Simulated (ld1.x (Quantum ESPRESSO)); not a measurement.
La: ultrasoft pseudisation with revPBE, scalar-relativistic reference atom.

ld1.x (Quantum ESPRESSO) 7.5 input, shortened:

```
&input
   title='La', zed=57., rel=1, dft='REVPBE', iswitch=3,
   config='[Xe] 4f0 5d1 6s2 6p0'
 /
 &inputp
   pseudotype=3, tm=.true., lloc=-1, rcloc=3.00,
   nlcc=.true.,
   which_augfun='PSQ', rmatch_augfun=1.25
 /
8
5S  1  0   2.00   0.00  2.00  2.45  0.0
6S  2  0   2.00   0.00  2.00  2.45  0.0
5P  2  1   6.00   0.00  2.35  2.95  0.0
6P  3  1   0.00   0.00  2.35  2.95  0.0
5D  3  2   1.00   0.00  3.40  4.25  0.0
5D  3  2   0.00   0.10  3.40  4.25  0.0
4F  4  3   0.00   0.00  1.20  1.50  0.0
4F  4  3   0.00   2.55  1.20  1.50  0.0
 &test
   configts(1)='4f0 5s2 5p6 5d1 6s2 6p0'
 /
```

(1) Is the overlap operator S = 1 + Σ q|β⟩⟨β| positive definite (Bessel basis up to 400 Ry)?

Results:

(1) No: its lowest eigenvalue is -23.582, in the p channel, so the generalised eigenproblem breaks down once the basis is large enough.

Its largest configuration-test error is -113 meV (4f0 5s2 5p6 5d0 6s0 6p0). Test run stopped at test 5 of 7 (negative rho).

The ghost test of this file was not conclusive. Its overlap operator is not positive definite in a basis up to 400 Ry (lowest eigenvalue s -0.03, p -23.58, d -0.97), so the file is unfit for use: the generalised eigenproblem breaks down once the basis is large enough, and its test numbers describe a broken file.

The calculation behind this took 1.8 s of wall time on one thread (processor not recorded).
